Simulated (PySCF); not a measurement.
## Calculated properties of CrMe2 (`[CH3][Cr][CH3]`) [quintet]

Compound: CrMe2, C₂H₆Cr (quintet state).
Structure used (PBE0-D3(BJ)/def2-SVP), in Å, numbered top down from 1:
```xyz
9
C2H6Cr angstrom
Cr     1.0008   -0.5280   -0.0034
C      0.0220   -0.0187    1.7011
H     -0.1537    1.0695    1.7388
H      0.6405   -0.3062    2.5736
H     -0.9487   -0.5376    1.7693
C      0.0240   -0.0070   -1.7053
H     -0.9653   -0.4912   -1.7579
H      0.6241   -0.3361   -2.5764
H     -0.1111    1.0859   -1.7654
```

From PBE0-D3(BJ)/def2-SVP geometry optimisation, gas phase (PySCF):

```yaml
Rotational_constants_A_B_C: 16.436, 5.121, 4.110 GHz
Dipole_moment: 2.52 D
```

UKS PBE0, IGLO-III on C, def2-TZVP with a decontracted core on Cr, pcH-1 on H, non-relativistic, mean-field spin-orbit, GIAO (PySCF):

```yaml
Isotropic_g_value: 1.9951
Principal_g_values: 1.9891, 1.9974, 1.9987
Spin_squared_⟨S²⟩: 6.110
Largest_Mulliken_spin_population: 4.43 on Cr1
Largest_isotropic_hyperfine_couplings_means_over_sets_of_like_nuclei: 53Cr -26.6 (Cr1), 13C -24.6 (C2/C6), 1H +6.3 (H3/H4/H5/H7/H8/H9) MHz
Zero-field_splitting_D: -1.104 cm⁻¹
```

Monoisotopic mass (most abundant isotopes): 81.9875 u.

In atomic units the dipole is 0.99 e·bohr (1 au = 2.5417 D). ⟨S²⟩ is 0.110 above the pure-spin value S(S + 1) = 6.00. With B = h/(8π²I), that is 505.379 GHz u Å² over I, the principal moments of inertia are 30.7, 98.7 and 123.0 u Å² (most abundant isotopes). The rotational constants make it an asymmetric top with κ = (2B − A − C)/(A − C) = -0.84, nearer the prolate limit (−1). g_iso is shifted by about -7270 ppm from the free-electron value 2.002319; the principal values span 0.0096.

Couplings of like nuclei are plain means over topologically equivalent atoms, as if these changed places fast (by rotation of a methyl-like group, say); in this geometry the members of some sets differ.

Run times: of two timed runs behind this (inputs of 9 atoms), the shorter took 43 s of wall time and the longer 83 s, on one thread of Intel Xeon Platinum 8488C. Among them: PBE0-D3(BJ)/def2-SVP geometry optimisation, 43 s. The hosts were shared, so the times are rough.
